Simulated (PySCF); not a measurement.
Several orderings of computed values.

Species are written as SMILES; each is one conformer at its optimised geometry, gas phase (atoms past krypton carry core potentials, spin–orbit coupling is left out); the electronic structure was computed with PySCF and density fitting.

The conformers computed, where there is a choice (atom-mapped SMILES and torsion angles):
- `[CH3:1][CH2:2][N:3]([CH:4]=[O:5])[CH2:6][CH3:7]`: C1–C2–N3–C4 93°, C2–N3–C4–O5 1°, C2–N3–C6–C7 -79°
- `[CH2:1]=[N:2][SiH2:3][NH2:4]`: C1–N2–Si3–N4 -125°, H–N4–Si3–N2 77°, H–N4–Si3–N2 -64°
- `[Cl:1][C:2]([Cl:3])([Cl:4])[C:5]([Cl:6])([Cl:7])[Cl:8]`: Cl1–C2–C5–Cl6 180°
- `[CH3:1][C:2](=[O:3])[O:4][SiH2:5][C:6](=[O:7])[OH:8]`: C1–C2–O4–Si5 179°, C2–O4–Si5–C6 -179°, O4–Si5–C6–O7 -1°, H–O8–C6–Si5 180°
- `[F:1][C:2]([F:3])([Cl:4])[CH2:5]/[CH:6]=[CH:7]\[Cl:8]`: F1–C2–C5–C6 -59°, C2–C5–C6–C7 -123°
- `[CH3:1][O:2][GeH2:3][CH2:4][Cl:5]`: C1–O2–Ge3–C4 44°, O2–Ge3–C4–Cl5 53°
- `[CH3:1][C:2]([CH3:3])([CH3:4])[NH:5][CH:6]=[O:7]`: C1–C2–N5–C6 60°, C2–N5–C6–O7 0°

The conformers of `CN1CCOCC1` aren't listed.

**Question.** Rank by HOMO–LUMO gap, lowest first (CAM-B3LYP/def2-SVPD at PBE0-D3(BJ)/def2-SVP geometries).
A. `ClC(Cl)(Cl)C(Cl)(Cl)Cl`
B. `C=N[SiH2]N`
C. `CCN(C=O)CC`
D. `[H][Sn]([CH3])([CH3])[NH]CC`

**Answer.** D (8.58 eV), B (8.71 eV), C (9.57 eV), A (10.14 eV).

**Question.** By how much do the two ends of that ranking differ?

**Answer.** By 1.56 eV, between `ClC(Cl)(Cl)C(Cl)(Cl)Cl` and `[H][Sn]([CH3])([CH3])[NH]CC`.

**Question.** Rank by dipole moment, highest first (CAM-B3LYP/def2-SVPD at PBE0-D3(BJ)/def2-SVP geometries).
A. `ClC(Cl)(C(Cl)(Cl)Cl)Cl`
B. `CC(=O)O[SiH2]C(=O)O`
C. `CC(C)(C)NC=O`
D. `C=N[SiH2]N`
E. `FC(F)(Cl)C/C=C\Cl`
F. `CCN(C=O)CC`
G. `C[O][GeH2][CH2]Cl`

**Answer.** F (4.21 D), C (3.90 D), G (2.46 D), E (2.02 D), D (1.40 D), B (0.54 D), A (0.00 D).

**Question.** Rank by lowest triplet excitation (Tamm–Dancoff), highest first (TDA CAM-B3LYP/def2-SVPD at PBE0-D3(BJ)/def2-SVP geometries).
A. `CC(C)(C)NC=O`
B. `CCN(C=O)CC`
C. `C=N[SiH2]N`
D. `[O+]#[C-]->[W](<-[C-]#[O+])(<-[C-]#[O+])(<-[C-]#[S+])(<-[C-]#[S+])<-[C-]#[S+]`
E. `CC(=O)O[SiH2]C(=O)O`
F. `ClC(Cl)(Cl)C(Cl)(Cl)Cl`

**Answer.** F (5.85 eV), A (5.16 eV), B (5.03 eV), E (4.45 eV), C (3.45 eV), D (2.60 eV).

**Question.** Give the two extremes of that set in kJ/mol.

**Answer.** `[O+]#[C-]->[W](<-[C-]#[O+])(<-[C-]#[O+])(<-[C-]#[S+])(<-[C-]#[S+])<-[C-]#[S+]`: 251 kJ/mol; `ClC(Cl)(Cl)C(Cl)(Cl)Cl`: 565 kJ/mol.

**Question.** Rank by smallest rotational constant, lowest first (PBE0-D3(BJ)/def2-SVP).
A. `CC(C)=[Se]`
B. `C[O][GeH2][CH2]Cl`
C. `C=N[SiH2]N`
D. `[O+]#[C-]->[W](<-[C-]#[O+])(<-[C-]#[O+])(<-[C-]#[S+])(<-[C-]#[S+])<-[C-]#[S+]`
E. `CC(=O)O[SiH2]C(=O)O`
F. `CC(C)(C)NC=O`
G. `CCN(C=O)CC`

**Answer.** D (0.376 GHz), E (0.729 GHz), B (1.266 GHz), G (1.439 GHz), F (1.849 GHz), A (2.322 GHz), C (3.086 GHz).

**Question.** Give the two extremes of that set in cm⁻¹.

**Answer.** `[O+]#[C-]->[W](<-[C-]#[O+])(<-[C-]#[O+])(<-[C-]#[S+])(<-[C-]#[S+])<-[C-]#[S+]`: 0.0125 cm⁻¹; `C=N[SiH2]N`: 0.1029 cm⁻¹.

**Question.** Rank by lowest singlet excitation, lowest first (TDDFT CAM-B3LYP/def2-SVPD at PBE0-D3(BJ)/def2-SVP geometries).
A. `[H][Sn]([CH3])([CH3])[NH]CC`
B. `N(=C)[SiH2]N`
C. `C[O][GeH2][CH2]Cl`
D. `CCN(C=O)CC`
E. `O(C(C)=O)[SiH2]C(=O)O`
F. `CN1CCOCC1`
G. `FC(F)(Cl)C/C=C\Cl`
H. `[O+]#[C-]->[W](<-[C-]#[O+])(<-[C-]#[O+])(<-[C-]#[S+])(<-[C-]#[S+])<-[C-]#[S+]`

**Answer.** H (2.77 eV), B (4.07 eV), E (5.11 eV), A (5.60 eV), D (5.71 eV), F (6.24 eV), C (6.58 eV), G (6.73 eV).

**Question.** Rank by HOMO energy, lowest first (CAM-B3LYP/def2-SVPD at PBE0-D3(BJ)/def2-SVP geometries).
A. `N1(C)CCOCC1`
B. `C=N[SiH2]N`
C. `CC(C)(C)NC=O`
D. `ClC(Cl)(Cl)C(Cl)(Cl)Cl`
E. `C[O][GeH2][CH2]Cl`
F. `CC(=O)O[SiH2]C(=O)O`
G. `[H][Sn]([CH3])([CH3])[NH]CC`

**Answer.** D (-10.26 eV), F (-9.55 eV), E (-9.16 eV), C (-8.87 eV), B (-8.40 eV), A (-7.72 eV), G (-7.61 eV).

Wall time of the runs: PBE0-D3(BJ)/def2-SVP geometry optimisation (7 runs, 10 to 18 atoms), 13 s to 3.9 min each; TDDFT CAM-B3LYP/def2-SVPD (10 runs, 8 to 19 atoms), 21 s to 8.1 min each. They ran on one thread of various AMD EPYC, Arm Neoverse and Intel Xeon processors (where recorded). The times give a sense of scale, and aren't a controlled comparison. Some hosts were shared with other jobs.
